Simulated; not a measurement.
Values are calculated unless marked as measured or tabulated.
Q: Ionisation of Po, [Hg] 6p4, to Po+, [Hg] 6p3, under several functionals. Scalar-relativistic Kohn-Sham, spin-polarised, spherical densities, finite nucleus; open shells are filled with parallel spins first (spin-orbit coupling, left out, can overturn this in heavy ions); a radial shooting solver on a logarithmic mesh with Libxc functionals. The NIST Atomic Spectra Database gives 8.418 eV (measured). Rank these functionals by the error of their Delta-SCF ionisation energy: PW91; LDA (Slater exchange, Perdew-Zunger correlation); exchange-only B88; RPBE; MS2 meta-GGA; exchange-only PBE; exchange-only r2SCAN.

A: From best to worst: PW91 8.284 eV (-0.134); LDA (Slater exchange, Perdew-Zunger correlation) 8.668 eV (+0.249); MS2 meta-GGA 8.113 eV (-0.305); RPBE 8.086 eV (-0.332); exchange-only PBE 7.205 eV (-1.213); exchange-only B88 7.127 eV (-1.291); exchange-only r2SCAN 6.675 eV (-1.743). Open shells are spherical and high-spin; term and fine-structure splittings are not resolved. Spin-orbit splitting is averaged out at the scalar-relativistic level.

Time and hardware: 14 timed runs behind this took 0.23 to 0.3 s of wall time each (median 0.28 s), on one thread (processor not recorded).
